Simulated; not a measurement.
A set of 12 reactions (ligand exchange), with CCSD(T)/CBS values in kJ/mol:

| reaction | ΔE |
| --- | --- |
| `N[SiH2]OCO` + `C=CS` → `C=CS[SiH2]N` + `OCO` | 33.7 |
| `[SiH3][In]([Cl])[Cl]` + `NN[SiH3]` → `NN([SiH3])[SiH3]` + `[Cl][InH][Cl]` | -9.5 |
| `CBOC(C)=O` + `N[SiH](O)F` → `CBO[SiH](N)F` + `CC(=O)O` | -24.7 |
| `CC#[C][GeH3]` + `N=C1O[SiH2]1` → `[GeH3]/[N]=C1\O[SiH2]1` + `C#CC` | 6.3 |
| `N[SiH2][GeH2][NH2]` + `[NH2][GeH2][NH2]` → `N[SiH2][NH][GeH2][NH2]` + `[NH2][GeH3]` | -70.5 |
| `C#[C][Al]([OH])[OH]` + CH₃NH₂ → `C[NH][Al]([OH])[OH]` + `C#C` | -19.9 |
| `F[Si](F)(F)[SnH3]` + `N[SiH3]` → `[SiH3][NH][SnH3]` + `F[SiH](F)F` | 3.0 |
| `[SiH3][In]([Cl])[Cl]` + CH₃NH₂ → `C[NH][In]([Cl])[Cl]` + SiH₄ | 34.7 |
| `C[NH][GeH3]` + `OC[TeH]` → `[GeH3][O]C[TeH]` + CH₃NH₂ | -19.7 |
| `FC[SiH2][ZnH]` + `NCF` → `FC[NH][ZnH]` + `FC[SiH3]` | -0.6 |
| `CBO[SiH2]F` + `C[SiH2]N` → `CBN[SiH2]C` + `O[SiH2]F` | 0.0 |
| `Cl[SiH](Cl)[GeH3]` + `C=C[SiH2]N` → `C=C[SiH2]N[SiH](Cl)Cl` + GeH₄ | -68.2 |

Isolated molecules relaxed with PBE0-D4/def2-TZVP; ΔE leaves out vibrations. CBS: MP2 limit from def2 TZ/QZ plus the TZ coupled-cluster correction, frozen cores. This one scheme is used for every species. DFT in def2-TZVPP. B3LYP here is the variant with VWN-RPA as its local correlation; programs differ in this. def2 core potentials past Kr. For Ge, In, Sn, Te outer-core shells are correlated without core-valence functions, which leaves a few kJ/mol of doubt a bond. Scalar relativity is left out up to krypton. Each species was taken in one conformer, which may not be the lowest.

(1) Give the mean, mean absolute and largest difference (level minus CCSD(T)/CBS, kJ/mol) for: PBE-D4, PBE0-D4, ωB97X-V, ωB97M-V, B2PLYP, PBE, PBE0, B3LYP, HF/def2-TZVPP, MP2/def2-TZVPP, CCSD/def2-TZVPP, CCSD(T)/def2-TZVPP, HF/CBS(def2), CCSD/CBS(def2). (An estimate is asked.)

The largest T1 diagnostic in the set is 0.017, for `N=C1O[SiH2]1` (customary mark 0.02).

CCSD(T)/CBS is a level of theory with its own doubt, and the functionals carry their triple-zeta basis error, so these figures describe this set and don't rank the functionals.

Answers

(1) Computed: 
```json
{"level": "PBE-D4", "mean": "7.7", "mean absolute": "11.3", "largest": "23.2"}
{"level": "PBE0-D4", "mean": "6.4", "mean absolute": "9.1", "largest": "18.2"}
{"level": "ωB97X-V", "mean": "1.3", "mean absolute": "2.2", "largest": "7.6"}
{"level": "ωB97M-V", "mean": "1.3", "mean absolute": "3.0", "largest": "8.9"}
{"level": "B2PLYP", "mean": "1.5", "mean absolute": "2.6", "largest": "4.8"}
{"level": "PBE", "mean": "10.2", "mean absolute": "12.7", "largest": "24.4"}
{"level": "PBE0", "mean": "8.6", "mean absolute": "10.4", "largest": "19.2"}
{"level": "B3LYP", "mean": "5.9", "mean absolute": "6.7", "largest": "13.2"}
{"level": "HF/def2-TZVPP", "mean": "0.3", "mean absolute": "7.7", "largest": "17.3"}
{"level": "MP2/def2-TZVPP", "mean": "-3.6", "mean absolute": "3.7", "largest": "-9.3"}
{"level": "CCSD/def2-TZVPP", "mean": "0.0", "mean absolute": "2.3", "largest": "6.2"}
{"level": "CCSD(T)/def2-TZVPP", "mean": "-0.7", "mean absolute": "1.9", "largest": "-3.7"}
{"level": "HF/CBS(def2)", "mean": "-0.7", "mean absolute": "8.4", "largest": "18.8"}
{"level": "CCSD/CBS(def2)", "mean": "0.7", "mean absolute": "1.2", "largest": "3.3"}
```

Wall times of runs on species here (4 to 15 atoms): PBE-D4/def2-TZVPP single point (45 runs), 0.4 to 6.5 s each on 2 to 4 threads, plus one NVIDIA H100 GPU for 3 of the runs; PBE0-D4/def2-TZVPP single point (45 runs), 0.4 to 6.5 s each on 2 to 4 threads, plus one NVIDIA H100 GPU for 3 of the runs; wB97X-V/def2-TZVPP single point (45 runs), 0.85 to 18 s each on 2 to 4 threads, plus one NVIDIA H100 GPU for 3 of the runs; wB97M-V/def2-TZVPP single point (45 runs), 1.1 to 27 s each on 2 to 4 threads, plus one NVIDIA H100 GPU for 3 of the runs; CCSD(T)/def2-TZVPP single point (43 runs), 1 s to 13 min each on 2 to 4 threads, plus one NVIDIA H100 GPU for 4 of the runs; PBE0-D4/def2-TZVP vibrational analysis (33 runs), 6 s to 5.3 min each on 2 to 4 threads. They ran on various AMD EPYC, Arm Neoverse and Intel Xeon processors (where recorded). Some hosts and some GPUs were shared, and the program was a development build.
